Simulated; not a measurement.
Cost and result for the atomization energy of C3H8BNSi (`BC1(C)[SiH2]C1=N`) (14 atoms, 14 bonds).

```xyz
14

B    -0.534   -1.194   -0.946
C    -0.137   -0.343    0.216
C     0.970   -0.654    1.183
Si    0.083    0.960   -1.369
C    -0.758    0.999    0.278
N    -1.343    1.723    1.125
H    -1.467   -0.837   -1.621
H     0.024   -2.222   -1.187
H     0.529   -0.847    2.166
H     1.523   -1.542    0.878
H     1.665    0.181    1.307
H     1.463    1.495   -1.324
H    -0.524    1.070   -2.709
H    -1.495    1.212    2.001
```

The species carries charge 0 and has multiplicity 1. Geometry: relaxed with PBE0-D4/def2-TZVP. It is one conformer, not always the lowest. Program: an electronic-structure code. All runs use 4 threads of an Intel Xeon Platinum 8375C on a shared host. Times are those of one run each, without the atoms' runs, and a repeat can differ threefold. Electronic energies, without spin–orbit coupling; frozen cores. CCSD(T)/CBS adds CCSD(T) − MP2 in def2-TZVPP to the MP2 limit, and its time is that of the two runs behind it. T1 = 0.013. B3LYP takes the VWN-RPA correlation (the form of Gaussian; ORCA's B3LYP/G).

CCSD(T)/CBS is a level of theory with its own doubt, some kJ/mol a heavy atom from the limit and from the frozen cores, so smaller differences don't rank the functionals.

| level | functions | wall time | atomization (kcal/mol) | difference from CCSD(T)/CBS | per bond |
| --- | --- | --- | --- | --- | --- |
| PBE-D4/def2-TZVPP (with forces) | 309 | 2.9 s | 1300.6 | 41.6 | 3.0 |
| PBE0-D4/def2-TZVPP | 309 | 3.5 s | 1276.2 | 17.2 | 1.2 |
| r2SCAN-D4/def2-TZVPP (with forces) | 309 | 5 s | 1271.5 | 12.5 | 0.9 |
| B3LYP-D4/def2-TZVPP (with forces) | 309 | 6 s | 1268.1 | 9.1 | 0.7 |
| ωB97X-V/def2-TZVPP | 309 | 8.5 s | 1267.5 | 8.5 | 0.6 |
| B2PLYP/def2-TZVPP | 309 | 10 s | 1251.4 | -7.6 | -0.5 |
| ωB97M-V/def2-TZVPP (with forces) | 309 | 16 s | 1269.7 | 10.7 | 0.8 |
| MP2/def2-QZVPP | 595 | 31 s | 1266.9 | 7.9 | 0.6 |
| CCSD(T)/def2-TZVPP | 309 | 7.9 min | 1227.1 | -31.9 | -2.3 |
| CCSD(T)/CBS(def2) | – | 8.4 min | 1259.0 | 0.0 | 0.0 |

From PBE to PBE0 (25 % exact exchange), in def2-TZVPP and without D4, the atomization energy moves by −23.2 kcal/mol: exact exchange takes away binding that semilocal exchange gives to molecules. The D4 term adds +13.0 kcal/mol with B3LYP and +6.8 kcal/mol with PBE0; it sums over pairs of atoms, weighted by their polarisabilities, and B3LYP, whose exchange is more repulsive, gets the larger term. In def2-TZVPP, CCSD(T) changes the Hartree–Fock value by +318.0 kcal/mol (the triples alone add +22.3 kcal/mol) and MP2 changes it by +338.9 kcal/mol; breaking electron pairs costs correlation energy, which Hartree–Fock lacks.
